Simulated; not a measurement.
Results of a calculation; reference values are marked as such.
Species: Er36+. Configuration: [Ar] 3d10 4s2 4p2 (the NIST ground configuration). Code: a radial shooting solver on a logarithmic mesh with Libxc functionals. Model: Dirac Kohn-Sham, LDA (Slater exchange, Perdew-Wang correlation), spin-unpolarised, spherical densities, finite nucleus; open shells fill j = l - 1/2 first; Fermi nuclear charge, rms radius 5.2516 fm.

Spin-orbit splittings of the eigenvalues, e(l+1/2) - e(l-1/2), with zeta = 2 splitting/(2l+1) and mean radii in bohr:

| shell | occ. | splitting (eV) | zeta (eV) | <r> j=l-1/2 | <r> j=l+1/2 |
|---|---|---|---|---|---|
| 2p | 6 | 918.5 | 612.3 | 0.07138 | 0.07863 |
| 3p | 6 | 199.7 | 133.1 | 0.2112 | 0.2241 |
| 3d | 10 | 44.30 | 17.72 | 0.1965 | 0.2005 |
| 4p | 2 | 63.57 | 42.38 | 0.4463 | 0.4649 |
| 4d | 0 | 13.89 | 5.557 | 0.4538 | 0.4591 |
| 4f | 0 | 3.717 | 1.062 | 0.4264 | 0.4285 |
| 5p | 0 | 28.51 | 19.01 | 0.7653 | 0.7895 |

Time and hardware: the calculation behind this took 0.09 s (wall time) on one thread of Arm Neoverse V2. The host was shared with other jobs, which can slow a run.
